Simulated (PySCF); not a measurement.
**Correlation energy of Am⁺ (americium, charge +1)**

[Rn] 5f6 6d1 7s1, one real determinant (an excited configuration). Computed with PySCF 2.14 in cc-pVDZ-X2C, with scalar relativity by spin-free X2C-1e. Frozen: [Xe] 4f14 5d10; 16 electrons correlated.

```csv
level,correlation energy (mhartree)
CCSD,-404.56
(T),-11.95
CCSD(T),-416.51
```

Diagnostics: T1 = 0.012, D1 = 0.0596, largest double amplitude 0.045.

The real determinant used has ⟨L²⟩ near 18 against 30 for a pure H term, so it mixes terms. Spin-orbit coupling, absent here, splits the open shell strongly.

Cost of the coupled-cluster step: of the order of 30 core-seconds, for 16 correlated electrons.

The reference is one real determinant that mixes LS terms of this configuration.
